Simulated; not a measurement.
Results at the PBE0-D4/def2-TZVP geometry: size of the dipole moment (PBE/def2-TZVPP) 2.22 D; HOMO energy (PBE/def2-TZVPP) -6.40 eV; HOMO–LUMO gap (PBE0/def2-TZVPP) 5.86 eV.

Each molecule was computed in one conformer, which needn't be the lowest.

Problem. Which molecule gave them?
A. `C/C(Cl)=C\O`
B. `F[SiH2][CH2][AlH2]`
C. `C[SiH2][AlH][F]`
D. `N=C1S[SiH]1O`

Solution. C. The others give `F[SiH2][CH2][AlH2]`: 1.36, -7.22, 6.77; `C/C(Cl)=C\O`: 2.11, -5.23, 7.01; `N=C1S[SiH]1O`: 2.39, -5.73, 5.80.

Wall-clock times of runs on species here: PBE0-D4/def2-TZVP vibrational analysis (4 runs), 2 to 3.2 min each. They ran on 2 to 4 threads of Arm Neoverse V1 or Intel Xeon Platinum 8259CL. Shared hosts; development build.
